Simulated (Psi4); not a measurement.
CH5S (SMILES C[SH2+]), charge +1, singlet, geometry from GFN2-xTB.

Input for Psi4:
```
memory 2 GB

molecule {
1 1
  C    -1.13733988   -0.15488493    0.31956678
  S     0.57631004    0.06030404   -0.26311906
  H    -1.76532359    0.54315093   -0.22980945
  H    -1.44558655   -1.16978631    0.07792438
  H    -1.21784394    0.02192839    1.38740599
  H     0.83830333    1.23610769    0.35754640
  H     1.19352933   -0.66695567    0.69943691
}

set basis def2-svp

energy('pbe0-dh')
print_variables()
```

Question: What total energy does PBE0-DH/def2-SVP in Psi4 give?

Answer: -438.6312 Eh

Question: Predict the number of basis functions from PBE0-DH/def2-SVP.

Answer: 57

Question: What is the computed nuclear repulsion energy (PBE0-DH/def2-SVP)?

Answer: 64.5812 Eh
